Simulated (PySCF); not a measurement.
Job file and geometry (Å, from GFN2-xTB) of an NMR shielding run on `InChI=1S/C6H13BSi/c1-4-5-6(2,8)7-3/h1,7H,5H2,2-3,8H3/t6-/m1/s1`, GIAO PBE0/pcSseg-1 NMR shielding, non-relativistic, gas phase in PySCF; density fitting, a coarse starting grid and PySCF grid level 2 are the driver's defaults:

```
$ OMP_NUM_THREADS=1 python probes_run.py task.json out

{"job": {"kind": "nmr", "xc": "PBE0", "basis": "pcSseg-1"}, "charge": 0, "multiplicity": 1}
C      1.367610     2.555447     1.221072
C      1.045377     1.402740     1.214225
C      0.652140     0.009642     1.171353
C      0.245803    -0.407393    -0.257206
C      1.500889    -0.406223    -1.139751
Si    -0.409503    -2.222994    -0.167105
B     -0.963270     0.372438    -0.864973
C     -2.086294     1.023034     0.024616
H      1.649045     3.565781     1.239468
H      1.493277    -0.600926     1.518353
H     -0.177021    -0.136658     1.868719
H      1.261649    -0.692895    -2.161274
H      1.936465     0.592513    -1.161552
H      2.258854    -1.093163    -0.760505
H     -1.583086    -2.307246     0.705925
H     -0.740146    -2.727021    -1.499270
H      0.671060    -3.033820     0.407067
H     -1.049201     0.452171    -2.033958
H     -2.204999     0.569765     1.006392
H     -3.061289     1.035860    -0.458809
H     -1.816280     2.065891     0.199298
```

**Question.** Write the output of this run.

**Answer.** 
```
coarse grid: 17288 points
cycle   1  E = -550.1076792559  dE =  6.618e-01  |g| = 5.059e-01  |ddm| = 4.158e+00
cycle   2  E = -550.1025795526  dE =  5.100e-03  |g| = 5.252e-01  |ddm| = 1.153e+00
cycle   3  E = -550.1761639110  dE = -7.358e-02  |g| = 6.295e-02  |ddm| = 6.190e-01
cycle   4  E = -550.1767902180  dE = -6.263e-04  |g| = 3.811e-02  |ddm| = 9.497e-02
cycle   5  E = -550.1770964326  dE = -3.062e-04  |g| = 1.577e-02  |ddm| = 4.056e-02
cycle   6  E = -550.1771555703  dE = -5.914e-05  |g| = 4.247e-03  |ddm| = 1.355e-02
cycle   7  E = -550.1771598019  dE = -4.232e-06  |g| = 6.720e-04  |ddm| = 4.301e-03
final grid: 160224 points
cycle   8  E = -550.2239134902  dE = -5.249e-05  |g| = 8.251e-03  |ddm| = 5.431e-02
cycle   9  E = -550.2239039339  dE =  9.556e-06  |g| = 1.024e-02  |ddm| = 1.821e-02
cycle  10  E = -550.2239304744  dE = -2.654e-05  |g| = 2.205e-03  |ddm| = 1.083e-02
cycle  11  E = -550.2239316298  dE = -1.155e-06  |g| = 4.438e-04  |ddm| = 1.834e-03
cycle  12  E = -550.2239316732  dE = -4.339e-08  |g| = 1.505e-04  |ddm| = 4.298e-04
cycle  13  E = -550.2239316785  dE = -5.286e-09  |g| = 3.371e-05  |ddm| = 1.487e-04
cycle  14  E = -550.2239316787  dE = -2.772e-10  |g| = 6.258e-06  |ddm| = 4.410e-05
converged SCF energy = -550.2239316787

GIAO shielding tensors (ppm)
atom      isotropic    diamagn.    paramagn.     s11        s22        s33       span
  0 C      112.610     259.336    -146.726     37.887     45.538    254.403    216.516
  1 C       96.217     260.463    -164.246    -10.588      6.025    293.215    303.803
  2 C      160.757     252.152     -91.396    149.369    156.920    175.981     26.612
  3 C      145.450     254.769    -109.319    111.938    148.623    175.790     63.852
  4 C      163.149     246.889     -83.739    137.825    166.720    184.904     47.079
  5 Si     412.486     881.390    -468.905    369.788    390.790    476.880    107.092
  6 B       14.750     192.301    -177.551    -58.139    -14.086    116.476    174.615
  7 C      173.840     252.884     -79.045    148.242    179.501    193.776     45.534
  8 H       30.431      34.951      -4.520     24.995     25.133     41.166     16.172
  9 H       29.559      30.035      -0.476     24.624     29.502     34.551      9.927
 10 H       28.605      31.351      -2.747     24.715     28.102     32.997      8.283
 11 H       29.992      30.916      -0.924     25.848     27.556     36.572     10.725
 12 H       29.256      30.851      -1.595     24.219     28.782     34.767     10.548
 13 H       30.764      30.964      -0.201     27.003     28.432     36.856      9.852
 14 H       28.171      29.921      -1.749     24.061     26.969     33.484      9.422
 15 H       28.021      29.728      -1.707     24.474     25.723     33.866      9.391
 16 H       28.179      29.823      -1.644     25.258     26.313     32.966      7.708
 17 H       24.183      32.022      -7.839     18.503     26.382     27.664      9.162
 18 H       30.549      32.731      -2.182     26.791     31.405     33.452      6.661
 19 H       30.361      29.509       0.852     26.713     27.603     36.766     10.053
 20 H       30.712      30.694       0.019     25.383     30.361     36.393     11.010
```

Size and cost of the density-fitted run: 208 basis functions, 91 s wall time on 1 thread of an Arm Neoverse N1, shared host; peak memory 1 GiB.
